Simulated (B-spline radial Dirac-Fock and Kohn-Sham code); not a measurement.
# The free californium atom: differential elastic cross section for electrons at 2.55 keV

Method: relativistic (Dirac) partial waves in the static field of the Dirac-Fock atom with Furness-McCarthy exchange, without polarisation or absorption potentials. Computed with an atomic code on a B-spline grid.

```
θ (°)  dσ/dΩ (a₀²/sr)  Sherman function
    0             392             0.000
   10            11.2             0.000
   20            1.61             0.014
   30           0.556            -0.005
   40           0.251            -0.071
   50           0.153            -0.031
   60           0.109             0.120
   70          0.0708             0.211
   80          0.0365             0.056
   90          0.0277            -0.390
  100          0.0516            -0.230
  110          0.0798            -0.022
  120          0.0713             0.126
  130          0.0252             0.380
  140         0.00395            -0.557
  150          0.0859            -0.212
  160           0.281            -0.094
  170           0.493            -0.039
  180           0.585             0.000
```

The total elastic cross section is 8.19 a₀², the first transport cross section 1.18 a₀² and the second, weighted with (3/2) sin²θ, 1.19 a₀². The mean deflection is ⟨1 − cos θ⟩ = 0.144, and 6.1 % of the collisions scatter beyond 90°.

On this grid of angles the cross section has minima near 90°, 140°.
